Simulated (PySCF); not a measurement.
CH4SSeZn. Atoms are numbered in the order given.

```xyz
8

Zn     0.0096     0.0959    -0.3008
S     -1.0313    -0.1050    -2.2006
C     -2.3141    -1.3312    -1.7538
H     -1.8810    -2.2910    -1.4397
H     -2.9072    -1.5067    -2.6622
H     -2.9911    -0.9596    -0.9721
Se     1.1075     0.2983     1.6981
H      0.2201     1.4059     2.0934
```

Geometry optimised at PBE0-D3(BJ)/def2-SVP. The structure was generated by enumeration; whether it is a known compound was not checked. The values are those of a single conformer.

Calculation: HF/def2-TZVP (PySCF).

ESP charges are fitted to the potential on shells at 1.4 to 2.0 van der Waals radii. Atomic charges (e):

```tsv
atom	meta-Löwdin	ESP fit	IAO	Mulliken
Zn1	1.20	0.72	1.30	0.61
S2	-0.60	-0.49	-0.63	-0.37
C3	-0.33	-0.17	-0.44	-0.30
H4	0.10	0.08	0.13	0.12
H5	0.12	0.16	0.15	0.13
H6	0.10	0.05	0.13	0.12
Se7	-0.64	-0.45	-0.67	-0.43
H8	0.04	0.10	0.02	0.11
```
